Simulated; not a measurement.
Consider the ligand exchange at a B–C bond: `CB(C)CCl` + `O=CO` → `CB(C)OC=O` + `CCl`.

Isolated molecules relaxed with PBE0-D4/def2-TZVP; ΔE leaves out vibrations. CCSD(T)/CBS is the MP2 limit (def2-TZVPP, def2-QZVPP) plus CCSD(T) − MP2 in def2-TZVPP, frozen cores. This one scheme is used for every species. Functionals use def2-TZVPP. One conformer a species, not always the lowest.

CCSD(T)/CBS gives -24.6 kcal/mol.

Question: Another level gave -25.0 kcal/mol. Which?
A. CCSD/def2-TZVPP
B. PBE-D4/def2-TZVPP
C. MP2/def2-TZVPP
D. HF/def2-TZVPP

Answer: A. CCSD/def2-TZVPP -25.0, HF/def2-TZVPP -28.5, PBE-D4 -22.2, MP2/def2-TZVPP -23.9 kcal/mol.

Largest T1 diagnostic among the species: 0.016.

In def2-TZVPP, CCSD(T) changes the Hartree–Fock value by +4.0 kcal/mol (the triples alone add +0.5 kcal/mol) and MP2 changes it by +4.6 kcal/mol. From PBE to PBE0 (25 % exact exchange), in def2-TZVPP and without D4, ΔE moves by −0.9 kcal/mol.

CCSD(T)/CBS has its own doubt, a few kJ/mol and more with outer-core shells, so smaller differences from it don't rank the levels.

Wall times of runs on species here: CCSD(T)/def2-QZVPP single point (2 runs), 28 s to 8 min each. They ran on 2 threads of AMD EPYC (where recorded). Some shared hosts; development build.
